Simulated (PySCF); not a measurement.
All values below come from PySCF with B3LYP-D3(BJ)/def2-TZVP // M06-2X/def2-TZVP. All species are isolated molecules in the gas phase. B3LYP has the VWN-RPA correlation part, as in Gaussian. 

Reference species (SMILES): `B` (neutral, multiplicity 1).

LUMO: -2.22 eV
HOMO: -9.75 eV

Changed species: `BN(C)C` (X = dimethylamino; the reference has X = H).

Give the shifts of the LUMO and HOMO.

the LUMO rises by 2.17 eV, to -0.05 eV; the HOMO increases by 2.53 eV, to -7.22 eV.
